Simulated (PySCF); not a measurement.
These 3 structures share the formula C5H14Si. The calculation used PBE0-D3(BJ)/def2-SVP geometry optimisation, gas phase in PySCF. One conformer each; no zero-point energy, no entropy. No frequencies were run at this level. Point groups hold within 0.08 Å.

Question: Order them by energy at this level, lowest first, and give relative energies in kcal/mol.
A. `[CH3:1][CH2:2][CH2:3][CH2:4][CH2:5][SiH3:6]` with C1–C2–C3–C4 180°, C2–C3–C4–C5 180°, C3–C4–C5–Si6 180°
B. `CC[Si](C)(C)C` (SiEtMe3)
C. `[H][Si]([H])(C)CCCC` (SiH2Me(nBu))

Answer: B (0.0), C (17.9), A (25.9).

```csv
SMILES,E (Eh),E rel (kcal/mol),dipole (D),point group,"A, B, C (MHz)"
CC[Si](C)(C)C,-487.90529,0.0,0.05,–,"3016, 1845, 1842"
[H][Si]([H])(C)CCCC,-487.87671,17.9,0.81,C1,"7027, 1003, 937.6"
CCCCC[SiH3],-487.86405,25.9,0.92,Cs,"12892, 782.5, 761.7"
```

Question: How do the relative energies change in single points at PBE0/pcSseg-1 (no added dispersion term) on the same geometries?

Answer: 
```json
{"SMILES": "CC[Si](C)(C)C", "PBE0-D3(BJ)/def2-SVP (kcal/mol)": "0.0", "PBE0/pcSseg-1 (kcal/mol)": "0.0", "shift": "0.0"}
{"SMILES": "[H][Si]([H])(C)CCCC", "PBE0-D3(BJ)/def2-SVP (kcal/mol)": "17.9", "PBE0/pcSseg-1 (kcal/mol)": "18.4", "shift": "+0.5"}
{"SMILES": "CCCCC[SiH3]", "PBE0-D3(BJ)/def2-SVP (kcal/mol)": "25.9", "PBE0/pcSseg-1 (kcal/mol)": "26.7", "shift": "+0.8"}
```

Each column counts from its own lowest isomer. The order is unchanged; the largest shift is 0.8 kcal/mol.

Question: As an exercise, what shares would exp(−E/RT) give at 2000 K from these electronic energies alone (no entropy, no degeneracies)?

Answer: RT = 3.974 kcal/mol: CC[Si](C)(C)C 98.8 %, [H][Si]([H])(C)CCCC 1.1 %, CCCCC[SiH3] 0.1 %.

Wall time of the runs with 20 atoms in the input: PBE0/pcSseg-1 NMR shielding (3 runs), 24 to 96 s each; PBE0-D3(BJ)/def2-SVP geometry optimisation (3 runs), 53 s to 3.3 min each. They ran on one thread of various AMD EPYC, Arm Neoverse and Intel Xeon processors. This isn't a like-for-like benchmark. The hosts were shared with other jobs.
